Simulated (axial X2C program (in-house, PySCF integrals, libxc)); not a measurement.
## Spin–orbit effects down a group: molecules with Na (ions), PBE0

All values come from calculations with an axial X2C code built on PySCF integrals, spin-free (one-electron X2C) or two-component (2c: spin–orbit coupling with atomic mean-field Coulomb and Gaunt terms, which also bring small scalar terms), in Dyall basis sets with cores contracted in-house; open shells are unrestricted.

Basis sets: At dyall-cv3z, Br dyall-cv3z, F dyall-av3z, I dyall-cv3z, Na dyall-cv3z.

```
molecule   spin-free state  Re (Å)  ωe (cm⁻¹)  De (eV)  2c state  Re 2c (Å)  ωe 2c (cm⁻¹)  De 2c (eV)
    NaF⁺  M_S = 1/2, Λ = 1   2.452      153.1      n/a   Ω = 3/2      2.452         153.2        0.00
   NaBr⁺  M_S = 1/2, Λ = 1   2.899      145.6     0.35   Ω = 3/2      2.899         145.7        0.40
    NaI⁺                 ?       ?          ?        ?         ?          ?             ?           ?
   NaAt⁺  M_S = 1/2, Λ = 1   3.148      136.8     0.50   Ω = 3/2      3.169         135.1        0.57
```

(1) Estimate the 2c Re and ωe of NaI⁺ as the mean of its neighbours in the table.

Fragments in 2c: Na+ + F, Br + Na+, I + Na+, At + Na+. Each entry is the lowest single determinant of a limited PBE0 search at one distance. De goes to single-determinant-based atoms at the same level (for ions the charge split of lowest energy) and is withheld (n/a) where an atom does not fit its ground term or J level. Main or longest-lived isotopes. One determinant is a doubtful description, or other states lie close, for NaF⁺, NaBr⁺, NaI⁺; these need not be ground states, and all values refer to the states named. Some light 2c atoms are not at their ground J level, so De misses part of their lowering (0.04 eV or less). The functionals have no current term, which raises determinants with orbital currents. Where the atoms have a lower orbital projection than the molecule, De at mean-field level may be about a tenth of an eV too small.

## Answers

(1) Re ≈ 3.034 Å, ωe ≈ 140.4 cm⁻¹. The PBE0 runs give the row below, so the estimate misses by -0.048 Å and -0.9 cm⁻¹.

```
molecule   spin-free state  Re (Å)  ωe (cm⁻¹)  De (eV)  2c state  Re 2c (Å)  ωe 2c (cm⁻¹)  De 2c (eV)
    NaI⁺  M_S = 1/2, Λ = 1   3.080      141.3     0.44   Ω = 3/2      3.082         141.3        0.49
```

Run times: 8 timed runs behind this (inputs of 2 atoms) took 1.4 to 8.8 s of wall time each (median 3.4 s), on one thread of AMD EPYC 9B14 (Zen 4) or Arm Neoverse V1. The hosts were shared with other jobs.
